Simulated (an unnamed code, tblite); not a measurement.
Cost and result up the ladder for Nb(NMe)(NH2)3 (CH9N4Nb) (15 atoms). Total charge 0; singlet. Geometry: PBE0-D4/def2-SVP.

```xyz
15

Nb    0.516   -0.287   -0.176
N    -0.952    0.528    0.323
C    -2.139    1.188    0.727
H    -3.040    0.670    0.348
H    -2.224    1.233    1.828
H    -2.174    2.227    0.351
N     0.176   -1.109   -1.960
H    -0.598   -0.906   -2.586
H     0.652   -1.946   -2.291
N     0.931   -1.677    1.193
H     1.876   -1.998    1.397
H     0.306   -2.030    1.911
N     1.964    1.081   -0.276
H     2.762    1.006   -0.903
H     1.943    2.019    0.114
```

unnamed code; hardware A = 2 threads of AMD EPYC 7R13 on a shared host; B = 2 threads of AMD EPYC 7R13 on a shared host and a share (18 GiB) of an NVIDIA H100 80GB HBM3; xTB runs through tblite. Times are rough, summed over both states, and most runs start from the orbitals of an earlier one. PBE0-D4/def2-TZVP serves as the yardstick here, not as an exact answer. Differences are given only for rows in sets of like size (and for xTB, whose basis is part of the method), since another set adds its own error. The other state is a doublet.

In the def2 sets Nb takes a core potential; there is no spin–orbit coupling. The xTB rows come from tblite. Correlated methods freeze 5 core orbitals; core or outer-core shells of Nb are correlated, in sets that lack core-valence functions. The rows differ in basis, and correlated rows in double-zeta sets carry the largest basis error. In CCSD on the charge 1 doublet the largest single amplitude is 0.35, so its Hartree–Fock determinant may place the open shell otherwise than the density functionals do.

Run but left out: HF/def2-SVP, HF/def2-TZVP, MP2/def2-SVP (charge +1 doublet: ⟨S²⟩ 1.14, where a pure state has 0.75); PBE-D4/def2-TZVP (charge +1 doublet: an occupied level 0.09 eV above an empty one).

Correlated methods converge slowly with the basis, most of all in double-zeta sets.

Raw xTB energies of ions are shifted by several eV.

```json
{"level": "GFN2-xTB", "functions": "38", "wall time": "–", "vertical IE (eV)": "12.42", "difference from PBE0-D4/def2-TZVP (eV)": "4.13", "remarks": "–"}
{"level": "GFN1-xTB", "functions": "47", "wall time": "–", "vertical IE (eV)": "12.28", "difference from PBE0-D4/def2-TZVP (eV)": "3.99", "remarks": "–"}
{"level": "CCSD(T)/def2-SVP [B]", "functions": "146", "wall time": "24 s", "vertical IE (eV)": "8.20", "difference from PBE0-D4/def2-TZVP (eV)": "–", "remarks": "large T1 (0.064) (+1 doublet), spin-contaminated (⟨S²⟩ 1.14) (+1 doublet), test for broken spin undecided (singlet)"}
{"level": "PBE0-D4/def2-TZVP [A]", "functions": "249", "wall time": "35 s", "vertical IE (eV)": "8.29", "difference from PBE0-D4/def2-TZVP (eV)": "0.00", "remarks": "–"}
```
